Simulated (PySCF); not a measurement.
Isomers of C4H8OSSi. Theory: TDDFT CAM-B3LYP/def2-SVPD, vertical, gas phase, core orbitals frozen in the response in PySCF. Geometries: GFN2-xTB; one conformer of each isolated species. Triplets are in the Tamm–Dancoff approximation.

A. `C=C[SiH2]OC(C)=S`
B. `C=CO[Si@@H](S)C=C`
C. `C=C(C=O)[SiH2]SC`

Lowest singlet levels (six at most, fewer where fewer were computed) with oscillator strengths:

1. 213 nm (f 0.016); 198 nm (f 0.014); 192 nm (f 0.063); 184 nm (f 0.017); 182 nm (f 0.049); 181 nm (f 0.060); T1 4.28 eV
2. 367 nm (f 0.000); 222 nm (f 0.152); 201 nm (f 0.150); 197 nm (f 0.001); 194 nm (f 0.000); 186 nm (f 0.016); T1 3.02 eV
3. 325 nm (f 0.002); 279 nm (f 0.018); 218 nm (f 0.008); 210 nm (f 0.019); 208 nm (f 0.092); 200 nm (f 0.131); T1 3.33 eV

Task: Which spectrum belongs to which structure?

Result: 1 = B, 2 = A, 3 = C.
- A: S1 at 3.38 eV, HOMO→LUMO (95%); S1 has the pattern of n→π* at C=S; HOMO -7.96 and LUMO -0.40 eV.
- B: S1 at 5.81 eV, HOMO-1→LUMO (56%), HOMO→LUMO (23%); Löwdin shares by element: HOMO carbon 48% or more, sulfur 22%, oxygen 18%; LUMO carbon 58% or more, silicon 11%, sulfur 9% (atoms not listed hold the other 22%); HOMO -8.53 and LUMO 0.29 eV.
- C: S1 at 3.82 eV, HOMO-1→LUMO (77%), HOMO→LUMO (15%); Löwdin shares by element: HOMO sulfur 69%, carbon 10% or more, silicon 7%; LUMO carbon 66% or more, oxygen 21%; HOMO -7.99 and LUMO -1.07 eV.

Run times: 3 timed runs behind this (TDDFT CAM-B3LYP/def2-SVPD; inputs of 15 atoms) took 52 s to 2.4 min of wall time each, on one thread of Intel Xeon Platinum 8488C or Intel Xeon at 2.5 GHz. The hosts were shared, so the times are rough.
